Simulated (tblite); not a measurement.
Calculated harmonic vibrations of the isolated species, GFN2-xTB (tblite), most abundant isotopes, no scaling. The method is semi-empirical: single wavenumbers can be off by several per cent or more. Modes of hydrogen on phosphorus can be 10 to 20 % off. One conformer each. Open shells enter through the occupations alone, without spin polarisation, and single modes of such species can be off by tens of per cent. Thermal functions are those of the rigid rotor and harmonic oscillator, without mixing of conformers.

Question: Order these by their ideal-gas entropy at 200 K and 1 bar, highest first (cal/(mol K)).
A. `CB(P)C(C)C`
B. `[C@@H](N)(C[CH2])C` [radical]
C. `c1ccc2[nH]nnc2c1`
D. `C(=C)n1ccc(n1)C#N`
E. `Cc1c(C#C)nncn1`

Answer: A (84.1), E (79.7), D (77.0), B (72.1), C (69.7).

```tsv
SMILES	atoms	mass (u)	symmetry number	modes under 300 cm⁻¹	ZPE (kcal/mol)	S translation (cal/(mol K))	S rotation	S vibration	S spin	S	Cp
CB(P)C(C)C	18	102.08	1	8	94.3	37.8	26.8	19.6	0.0	84.1	27.6
C#Cc1nncnc1C	14	119.05	1	6	61.0	38.3	27.3	14.1	0.0	79.7	24.1
C=Cn1ccc(C#N)n1	14	119.05	1	5	62.5	38.3	27.6	11.1	0.0	77.0	22.2
[CH2]C[C@H](C)N	15	72.08	1	5	82.7	36.8	24.6	9.3	1.4	72.1	20.9
c1ccc2[nH]nnc2c1	14	119.05	1	2	64.5	38.3	26.9	4.6	0.0	69.7	17.7
```

Entropies and Cp are for 200 K and 1 bar.

Of two of the runs behind this (GFN2-xTB harmonic vibrations; inputs of 14 to 18 atoms), the shorter took 0.39 s of wall time and the longer 0.56 s, on one thread of Arm Neoverse V1. The hosts were shared, so the times are rough.
